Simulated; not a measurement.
The actinium ion Ac+, configuration [Rn] 5f0.5 6d1 7s0.5 (fractional occupations, a model configuration).

Calculated with a radial shooting solver on a logarithmic mesh with Libxc functionals: scalar-relativistic Kohn-Sham, r2SCAN, spin-polarised, spherical densities, finite nucleus; open shells are filled with parallel spins first (spin-orbit coupling, left out, can overturn this in heavy ions); meta-GGA in the generalised Kohn-Sham scheme; Fermi nuclear charge, rms radius 5.6697 fm.

Energy parts (hartree):
part                       energy
total                 -25694.2619
kinetic                29796.4598
electron-nucleus      -64668.1894
Hartree                 9622.6484
exchange-correlation    -445.1806

Orbitals (lengths in bohr, moments of r in powers of bohr; r(max) is where P^2 peaks):
| orbital | occ. | eigenvalue (hartree) | <1/r> | r(max) |
|---|---|---|---|---|
| 1s up | 1 | -3936.490 | 115.7 | 0.008616 |
| 1s down | 1 | -3936.490 | 115.7 | 0.008616 |
| 2s up | 1 | -728.1251 | 27.27 | 0.05078 |
| 2s down | 1 | -728.1245 | 27.27 | 0.05078 |
| 2p up | 3 | -611.6766 | 23.16 | 0.04302 |
| 2p down | 3 | -611.6762 | 23.16 | 0.04302 |
| 3s up | 1 | -182.1866 | 10.09 | 0.1434 |
| 3s down | 1 | -182.1853 | 10.09 | 0.1434 |
| 3p up | 3 | -149.4482 | 8.917 | 0.1454 |
| 3p down | 3 | -149.4469 | 8.917 | 0.1454 |
| 3d up | 5 | -119.4486 | 8.295 | 0.1188 |
| 3d down | 5 | -119.4473 | 8.295 | 0.1188 |
| 4s up | 1 | -45.66999 | 4.379 | 0.3203 |
| 4s down | 1 | -45.66887 | 4.379 | 0.3203 |
| 4p up | 3 | -34.92051 | 3.888 | 0.3406 |
| 4p down | 3 | -34.91963 | 3.888 | 0.3406 |
| 4d up | 5 | -23.52571 | 3.508 | 0.3444 |
| 4d down | 5 | -23.52466 | 3.508 | 0.3444 |
| 4f up | 7 | -11.28767 | 3.152 | 0.3027 |
| 4f down | 7 | -11.28603 | 3.152 | 0.3027 |
| 5s up | 1 | -9.93218 | 1.933 | 0.6752 |
| 5s down | 1 | -9.92675 | 1.933 | 0.6751 |
| 5p up | 3 | -6.69636 | 1.674 | 0.7487 |
| 5p down | 3 | -6.68911 | 1.675 | 0.7485 |
| 5d up | 5 | -3.13653 | 1.369 | 0.8564 |
| 5d down | 5 | -3.12672 | 1.370 | 0.8561 |
| 5f up | 0.5 | -0.14447 | 0.6621 | 1.283 |
| 5f down | 0 | -0.10740 | 0.7131 | 1.263 |
| 6s up | 1 | -1.67989 | 0.8073 | 1.474 |
| 6s down | 1 | -1.66557 | 0.8095 | 1.473 |
| 6p up | 3 | -0.93184 | 0.6417 | 1.766 |
| 6p down | 3 | -0.90746 | 0.6496 | 1.757 |
| 6d up | 1 | -0.25639 | 0.3847 | 2.645 |
| 7s up | 0.5 | -0.30957 | 0.3073 | 3.677 |

The highest occupied level is 5f up at -3.931 eV. The density falls to 0.001 e/bohr^3 at r = 4.76 bohr.

The run behind this took 0.41 s of wall time on one thread (processor not recorded).
